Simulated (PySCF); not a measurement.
C2H9NOSi. Atoms are numbered in the order given.

```xyz
14

C      2.1324    -0.9338     0.2348
C      1.1537     0.1477     0.6837
Si    -0.3862     0.2740    -0.3812
N     -1.2247    -1.2271    -0.3208
O     -1.3650     1.5174     0.1729
H      3.0066    -1.0044     0.9012
H      1.6452    -1.9205     0.2093
H      2.5099    -0.7374    -0.7816
H      1.6475     1.1360     0.7056
H      0.8206    -0.0320     1.7223
H     -0.0301     0.5179    -1.8153
H     -1.4799    -1.6108     0.5831
H     -1.9515    -1.4182    -1.0014
H     -0.9848     2.4004     0.1653
```
Charge 0, spin multiplicity 1.

The structure is a stationary point at PBE0-D3(BJ)/def2-SVP. The structure was generated by enumeration; whether it is a known compound was not checked. Other conformers were not sampled.

Computed with r2SCAN/def2-TZVP (PySCF).

Atomic charges (e):

| atom | IAO | Löwdin | meta-Löwdin | Mulliken |
|---|---|---|---|---|
| C1 | -0.42 | -0.33 | -0.33 | -0.31 |
| C2 | -0.59 | -0.41 | -0.48 | -0.31 |
| Si3 | 1.26 | 0.06 | 1.09 | 0.60 |
| N4 | -0.87 | -0.25 | -0.74 | -0.65 |
| O5 | -0.82 | -0.14 | -0.77 | -0.54 |
| H6 | 0.14 | 0.11 | 0.11 | 0.10 |
| H7 | 0.14 | 0.12 | 0.12 | 0.11 |
| H8 | 0.14 | 0.12 | 0.11 | 0.10 |
| H9 | 0.14 | 0.14 | 0.11 | 0.09 |
| H10 | 0.14 | 0.14 | 0.11 | 0.10 |
| H11 | -0.19 | -0.05 | -0.16 | -0.08 |
| H12 | 0.27 | 0.16 | 0.24 | 0.23 |
| H13 | 0.27 | 0.16 | 0.24 | 0.24 |
| H14 | 0.37 | 0.17 | 0.35 | 0.31 |

Computed Mayer and Wiberg (Löwdin basis) orders of the bonds:
```tsv
bond	Mayer	Wiberg
C1–C2	0.95	1.33
C2–Si3	0.97	1.10
Si3–N4	1.17	1.52
Si3–O5	1.13	1.62
C1–H6	0.97	0.91
C1–H7	0.97	0.90
C1–H8	0.98	0.91
C2–H9	0.94	0.85
C2–H10	0.94	0.84
Si3–H11	0.93	0.89
N4–H12	0.92	0.95
N4–H13	0.92	0.95
O5–H14	0.88	1.03
```
